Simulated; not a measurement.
Values are calculated unless marked as measured or tabulated.
Ionisation ladder of lawrencium, from Lr44+ to Lr65+. Each ion is in the ground configuration listed by NIST, and IE = E(next ion) - E(this ion). Level of theory: scalar-relativistic Kohn-Sham, BLYP, spin-polarised, spherical densities, finite nucleus; open shells are filled with parallel spins first (spin-orbit coupling, left out, can overturn this in heavy ions); Fermi nuclear charge, rms radius 5.95 fm (estimated from 0.836 A^(1/3) + 0.57 fm) (a radial shooting solver on a logarithmic mesh with Libxc functionals).

species   configuration  E (hartree)  IE, Delta-SCF (eV)  -e(HOMO) (eV)     HOMO  IE, NIST (eV)    kind  error (eV)
Lr44+    [Kr] 4d10 4f13  -36405.1093              2257.4         2219.0  4f down           2100  theory      +157.4
Lr45+    [Kr] 4d10 4f12  -36322.1512              2336.9         2298.0  4f down           2190  theory      +146.9
Lr46+    [Kr] 4d10 4f11  -36236.2724              2417.3         2378.0  4f down           2290  theory      +127.3
Lr47+    [Kr] 4d10 4f10  -36147.4390              2498.6         2458.9  4f down           2380  theory      +118.6
Lr48+     [Kr] 4d10 4f9  -36055.6177              2580.8         2540.7  4f down           2470  theory      +110.8
Lr49+     [Kr] 4d10 4f8  -35960.7762              2663.8         2623.4  4f down           2570  theory       +93.8
Lr50+     [Kr] 4d10 4f7  -35862.8831              2768.2         2726.7    4f up           2670  theory       +98.2
Lr51+     [Kr] 4d10 4f6  -35761.1546              2854.2         2812.3    4f up           2780  theory       +74.2
Lr52+     [Kr] 4d10 4f5  -35656.2648              2941.1         2898.8    4f up           2860  theory       +81.1
Lr53+     [Kr] 4d10 4f4  -35548.1806              3028.9         2986.2    4f up           2960  theory       +68.9
Lr54+     [Kr] 4d10 4f3  -35436.8696              3117.6         3074.5    4f up           3060  theory       +57.6
Lr55+     [Kr] 4d10 4f2  -35322.3004              3207.1         3163.6    4f up           3150  theory       +57.1
Lr56+     [Kr] 4d10 4f1  -35204.4422              3297.4         3253.6    4f up           3250  theory       +47.4
Lr57+         [Kr] 4d10  -35083.2655              3785.1         3746.9       4d           3741  theory       +44.1
Lr58+          [Kr] 4d9  -34944.1649              3868.6         3830.2  4d down           3821  theory       +47.6
Lr59+          [Kr] 4d8  -34801.9955              3952.5         3913.9  4d down           3906  theory       +46.5
Lr60+          [Kr] 4d7  -34656.7454              4036.6         3997.9  4d down           3996  theory       +40.6
Lr61+          [Kr] 4d6  -34508.4047              4120.8         4082.1  4d down           4082  theory       +38.8
Lr62+          [Kr] 4d5  -34356.9663              4227.5         4187.6    4d up           4165  theory       +62.5
Lr63+          [Kr] 4d4  -34201.6084              4314.3         4274.2    4d up           4360  theory       -45.7
Lr64+          [Kr] 4d3  -34043.0609              4401.4         4361.2    4d up           4448  theory       -46.6
Lr65+          [Kr] 4d2  -33881.3124              4488.7         4448.4    4d up           4540  theory       -51.3

Reference values: NIST Atomic Spectra Database (exp. = measured, semi-emp. = semi-empirical, theory = theoretical value adopted there). The ionisation energy per charge of the ion left behind rises most, in proportion, at Lr57+ ([Kr] 4d10), from 57.849 to 65.261 eV. Open shells are spherical and high-spin; term and fine-structure splittings are not resolved. Spin-orbit splitting is averaged out at the scalar-relativistic level.

Cost: 23 timed runs behind this needed 0.18 to 0.21 s of wall time each (median 0.2 s), on one thread (processor not recorded).
